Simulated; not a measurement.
PBE exchange is replaced step by step with exact exchange (0 % is PBE, 25 % PBE0; no dispersion term), basis def2-SVP. System: fac-FeCl3(THF)3 (C₁₂H₂₄Cl₃FeO₃). Charge 0, multiplicity 6. Geometry: PBE-D4/def2-SVP, each spin state at its own.

Left out: 50 %, where a state is spin-contaminated, unstable or flagged.

Geometry of the sextet:

```xyz
43

Fe    1.525    0.570   -0.225
Cl    2.486    0.054   -2.217
O    -0.045    0.944    1.418
C    -1.255    1.677    1.097
C    -1.682    2.339    2.403
C    -0.322    2.660    3.034
C     0.483    1.411    2.696
H    -1.990    0.964    0.677
H    -1.008    2.438    0.327
H    -2.314    3.232    2.231
H    -2.254    1.631    3.041
H     0.135    3.540    2.535
H    -0.367    2.855    4.123
H     1.569    1.584    2.577
H     0.331    0.599    3.442
Cl    1.755    2.826   -0.135
O     0.696   -1.560    0.042
C     0.140   -1.956    1.322
C     0.336   -3.467    1.394
C     1.679   -3.628    0.671
C     1.541   -2.632   -0.474
H    -0.915   -1.622    1.359
H     0.711   -1.442    2.125
H     0.345   -3.837    2.438
H    -0.472   -3.999    0.848
H     2.511   -3.315    1.335
H     1.877   -4.658    0.318
H     2.496   -2.186   -0.809
H     1.025   -3.074   -1.357
Cl    3.077   -0.144    1.270
O    -0.382    0.716   -1.501
C    -0.930   -0.480   -2.112
C    -1.685    0.011   -3.343
C    -0.792    1.173   -3.795
C    -0.408    1.812   -2.465
H    -1.556   -0.997   -1.358
H    -0.088   -1.145   -2.399
H    -1.800   -0.784   -4.106
H    -2.698    0.375   -3.069
H     0.118    0.785   -4.296
H    -1.295    1.885   -4.478
H     0.586    2.296   -2.463
H    -1.165    2.550   -2.117
```

Single mean-field runs in def2-SVP are fitted with def2-universal-jkfit. At PBE with 15 % exact exchange/def2-SVP, PBE with 35 % exact exchange/def2-SVP the charge 0 quartet is spin-contaminated (final ⟨S²⟩ up to 4.01, 3.75 for a pure state). The name describes the sextet; other states may take another shape.

HOMO and LUMO are taken over both spins.

| exact exchange (%) | HOMO (eV) | LUMO (eV) | gap (eV) | ⟨S²⟩ | quartet − sextet (kJ/mol) |
| --- | --- | --- | --- | --- | --- |
| 10 | -6.28 | -3.77 | 2.52 | 8.755 | 83.8 |
| 15 | -6.63 | -3.54 | 3.09 | 8.755 | 89.7 |
| 35 | -7.73 | -2.50 | 5.22 | 8.758 | 114.3 |

Estimate the row for 5 %.


```tsv
exact exchange (%)	HOMO (eV)	LUMO (eV)	gap (eV)	⟨S²⟩	quartet − sextet (kJ/mol)
5	-5.89	-3.97	1.92	8.754	78.0
```

Time and hardware: 8 timed runs behind this (inputs of 43 atoms) took 8 to 18 s of wall time each (median 11 s), on one NVIDIA H100 GPU, with 2 threads of AMD EPYC 7R13. Launch command: `dft run in.yaml --threads 2 --pin off --events-out ev --progress --plain --max-ram 32768MiB --backend cuda --devices 0, --max-vram 18GiB`. The hosts and some GPUs were shared, and the program was a development build.
